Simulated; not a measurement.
Values are calculated unless marked as measured or tabulated.
Valence configurations of the hassium ion Hs+ (all share [Rn]). Code: a radial shooting solver on a logarithmic mesh with Libxc functionals. Model: scalar-relativistic Kohn-Sham, PBE, spin-unpolarised, spherical densities, finite nucleus; Fermi nuclear charge, rms radius 5.97 fm (estimated from 0.836 A^(1/3) + 0.57 fm). Energies are relative to 5f14 6d5 7s2; eigenvalues in eV.

valence               E (eV)    e(5f)    e(6d)   e(7p)    e(7s)
5f14 6d5 7s2           0.000  -52.984  -14.133       -  -15.689
5f14 6d5 7p2          17.754  -56.991  -17.437  -8.982        -
5f13 6d5 7s2 7p1      50.232  -63.154  -18.302  -8.575  -18.204
5f14 6d7               3.901  -49.505  -12.032       -        -
5f14 6d4.5 7s2 7p0.5   3.667  -54.977  -15.575  -7.840  -16.721
5f14 6d5 7s1 7p1       8.686  -55.036  -15.842  -8.130  -17.019
5f13.5 6d5.5 7s2      20.074  -56.009  -14.723       -  -15.905
5f13 6d5 7s1 7p2      60.051  -65.140  -19.943  -9.426  -19.435
5f12 6d7 7s1 7p1      96.959  -67.223  -18.268  -8.347  -17.878
5f12 6d7 7s2          87.650  -65.126  -16.455       -  -16.482

NIST lists [Rn] 5f14 6d5 7s2 as the ground configuration; this level of theory agrees among the configurations tried. The energies are those of spherical spin-averaged densities, not of single terms.

Time and hardware: 10 timed runs behind this took 0.2 to 0.22 s of wall time each (median 0.21 s), on one thread (processor not recorded).
